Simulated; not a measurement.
A set of 12 reactions (ligand exchange), with CCSD(T)/CBS values in kJ/mol:

| reaction | ΔE |
| --- | --- |
| `[SbH2][TeH]` + `O[SiH3]` → `[SiH3][O][SbH2]` + H₂Te | 75.5 |
| `CB(C)C=O` + CH₃SH → `CSB(C)C` + `C=O` | -96.7 |
| `C[CH2][GeH]([F])[Cl]` + CH₃NH₂ → `C[NH][GeH]([F])[Cl]` + `CC` | -24.0 |
| `BOC(F)Cl` + `N[SiH2]CO` → `BN[SiH2]CO` + `OC(F)Cl` | -9.1 |
| `[SnH3][CH]1C[SiH2]1` + `FCS` → `FC[S][SnH3]` + `C1C[SiH2]1` | -62.8 |
| `N#C[Si](F)(F)F` + `O[SiH](O)O` → `O[SiH](O)O[Si](F)(F)F` + `C#N` | -113.3 |
| `CC[NH][AlH2]` + `OCS[SiH3]` → `[AlH2][O]CS[SiH3]` + `CCN` | -60.6 |
| `FBC[SiH3]` + `N[CH2][SnH3]` → `FBN[CH2][SnH3]` + `C[SiH3]` | -121.8 |
| `[SiH3]C1=C(Cl)B1` + `OB(O)Br` → `OB(Br)O[SiH3]` + `ClC1=CB1` | -71.9 |
| `FBC[SiH3]` + `OB(F)F` → `FB(F)O[SiH3]` + `CBF` | -79.1 |
| `O[SiH2][SiH2]CCl` + CH₃NH₂ → `CN[SiH2]CCl` + `O[SiH3]` | -62.6 |
| `[CH3][GeH2][SH]` + HCl → `[SH][GeH2][Cl]` + CH₄ | -87.0 |

Isolated molecules relaxed with PBE0-D4/def2-TZVP; ΔE leaves out vibrations. CBS: MP2 limit from def2 TZ/QZ plus the TZ coupled-cluster correction, frozen cores. This one scheme is used for every species. Functionals use def2-TZVPP. B3LYP here is the variant with VWN-RPA as its local correlation; programs differ in this. def2 core potentials past Kr. For Br, Ge, Sb, Sn, Te outer-core shells are correlated without core-valence functions, which leaves a few kJ/mol of doubt a bond. Scalar relativity is left out up to krypton. Each species was taken in one conformer, which may not be the lowest. Close contacts that the SMILES don't draw, and that count in the energies: S···Al 2.50 Å in `[AlH2][O]CS[SiH3]`.

(1) Give the mean, mean absolute and largest difference (level minus CCSD(T)/CBS, kJ/mol) for: r2SCAN-D4, PBE0-D4, B3LYP-D4, ωB97X-V, ωB97M-V, B2PLYP, PBE0, B3LYP, HF/def2-TZVPP, SCS-MP2/def2-TZVPP, CCSD/def2-TZVPP, CCSD(T)/def2-TZVPP, HF/def2-QZVPP, MP2/CBS(def2). (Estimate.)

The largest T1 diagnostic in the set is 0.015, for `C=O` (customary mark 0.02).

CCSD(T)/CBS is a level of theory with its own doubt, and the functionals carry their triple-zeta basis error, so these figures describe this set and don't rank the functionals.

Results:

(1) Computed: 
```csv
level,mean,mean absolute,largest
r2SCAN-D4,-1.5,4.0,-8.8
PBE0-D4,2.3,5.6,13.3
B3LYP-D4,-2.2,3.7,-9.1
ωB97X-V,-0.9,2.8,-9.2
ωB97M-V,-1.1,2.4,-5.3
B2PLYP,-1.6,4.0,-7.6
PBE0,3.2,6.0,13.4
B3LYP,-0.7,5.7,12.0
HF/def2-TZVPP,-7.2,11.9,-22.4
SCS-MP2/def2-TZVPP,-2.3,3.8,-10.0
CCSD/def2-TZVPP,-0.7,2.6,-8.5
CCSD(T)/def2-TZVPP,-0.2,2.0,-8.1
HF/def2-QZVPP,-7.9,12.8,-24.1
MP2/CBS(def2),-0.7,2.9,9.4
```

Wall-clock times of runs on species here (2 to 14 atoms): PBE0-D4/def2-TZVPP single point (45 runs), 0.2 to 11 s each on 2 to 4 threads, plus one NVIDIA H100 GPU for one of the runs; B97M-V/def2-TZVPP single point (39 runs), 0.7 to 22 s each on 2 to 4 threads, plus one NVIDIA H100 GPU for one of the runs; CCSD(T)/def2-QZVPP single point (11 runs), 0.95 s to 4.8 min each on 2 to 4 threads, plus one NVIDIA H100 GPU for 3 of the runs; PBE0-D4/def2-TZVP vibrational analysis (39 runs), 1.5 s to 7.6 min each on 2 to 4 threads, plus one NVIDIA H100 GPU for 3 of the runs. They ran on various AMD EPYC, Arm Neoverse and Intel Xeon processors (where recorded). Some hosts and some GPUs were shared, and the program was a development build.
